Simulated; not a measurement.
Isolated molecules relaxed with PBE0-D4/def2-TZVP; ΔE leaves out vibrations. CBS: MP2 limit from def2 TZ/QZ plus the TZ coupled-cluster correction, frozen cores. Double bonds are as drawn, so ΔE can hold a change between cis and trans. Functionals use def2-TZVPP. One conformer a species, not always the lowest.

Consider the substitution at a C–O bond: `CO/C=C(/N)O` + `B1[NH][AlH][SiH2]1` → `C[N]1B[SiH2][AlH]1` + `N/C(O)=C\O`.

`CO/C=C(/N)O`:

Z-matrix (Å, degrees):
```
C
O 1 1.413
H 1 1.096 2 111.2
H 1 1.096 2 110.9 3 121.0
H 1 1.091 2 107.3 3 -120.1
C 2 1.381 1 113.2 3 -59.7
C 6 1.339 2 117.8 1 117.6
H 6 1.084 2 118.2 1 -64.2
N 7 1.380 6 126.7 2 -177.1
O 7 1.349 6 121.4 2 0.9
H 9 1.010 7 112.8 6 -140.3
H 9 1.008 7 113.6 6 -11.8
H 10 0.968 7 105.6 6 3.8
```

`B1[NH][AlH][SiH2]1`:

Cartesian coordinates in Å:
```
B 1.023 -0.120 -0.515
N 0.121 -1.203 -0.583
Al -1.346 -0.608 0.330
Si 0.057 1.332 0.570
H 2.109 -0.150 -1.025
H 0.370 -2.053 -1.070
H -2.668 -1.470 0.523
H -0.291 2.598 -0.134
H 0.625 1.673 1.904
```

`C[N]1B[SiH2][AlH]1`:

Z-matrix (Å, degrees):
```
C
N 1 1.449
H 1 1.094 2 111.0
H 1 1.092 2 110.8 3 -120.4
H 1 1.094 2 111.0 3 119.1
B 2 1.409 1 123.9 3 120.3
Al 2 1.835 1 134.1 3 -59.5
Si 6 2.048 2 107.0 1 179.9
H 6 1.202 2 121.3 1 -0.0
H 7 1.591 2 122.2 1 0.1
H 8 1.489 6 117.2 2 114.2
H 8 1.489 6 117.2 2 -113.8
```

`N/C(O)=C\O`:

Z-matrix (Å, degrees):
```
N
C 1 1.405
H 1 1.014 2 111.4
H 1 1.014 2 111.4 3 -120.3
O 2 1.373 1 115.0 3 60.3
C 2 1.332 1 119.5 3 -119.7
H 5 0.962 2 109.4 1 179.9
O 6 1.357 2 123.1 1 -0.0
H 6 1.083 2 123.4 1 180.0
H 8 0.970 6 105.2 2 -0.0
```

```tsv
level	ΔE (kJ/mol)
revPBE-D4	-11.3
r2SCAN-D4	-2.6
ωB97X-V	-1.4
PBE0	-5.7
r2SCAN0	-1.7
CCSD/def2-SVP	-7.2
SCS-MP2/def2-TZVPP	-5.5
CCSD/CBS(def2)	-5.0
```

**Question.** What does CCSD(T)/CBS give? (Best estimate.)

**Answer.** The calculation gave: -7.5 kJ/mol. The listed levels differ from it by -3.8, 4.9, 6.1, 1.8, 5.8, 0.3, 2.0, 2.5 kJ/mol.

Largest T1 diagnostic among the species: 0.015.

In def2-TZVPP, CCSD(T) changes the Hartree–Fock value by −18.3 kJ/mol (the triples alone add −2.5 kJ/mol) and MP2 changes it by −19.6 kJ/mol. From BLYP to BHLYP (50 % exact exchange), in def2-TZVPP and without D4, ΔE moves by +5.7 kJ/mol. Leaving LDA and LC-ωPBE aside and taking each functional with its dispersion term where it has one, the values, not all of them listed here, spread over 12.7 kJ/mol, from revPBE-D4 to BHLYP-D4.

CCSD(T)/CBS has its own doubt, a few kJ/mol and more with outer-core shells, so smaller differences from it don't rank the levels.

Wall times of runs on species here (9 to 13 atoms): revPBE-D4/def2-TZVPP single point (4 runs), 1.4 to 2.7 s each; PBE-D4/def2-TZVPP single point (4 runs), 1.7 to 3.4 s each; BHLYP-D4/def2-TZVPP single point (4 runs), 2.1 to 3.8 s each; r2SCAN-D4/def2-TZVPP single point (4 runs), 3 to 6 s each; PBE0-D4/def2-TZVP relaxation (4 runs), 15 s to 1.7 min each; PBE0-D4/def2-TZVP vibrational analysis (4 runs), 75 s to 3.2 min each. They ran on 2 to 4 threads of various AMD EPYC, Arm Neoverse and Intel Xeon processors. The hosts were shared with other jobs. The program was a development build.
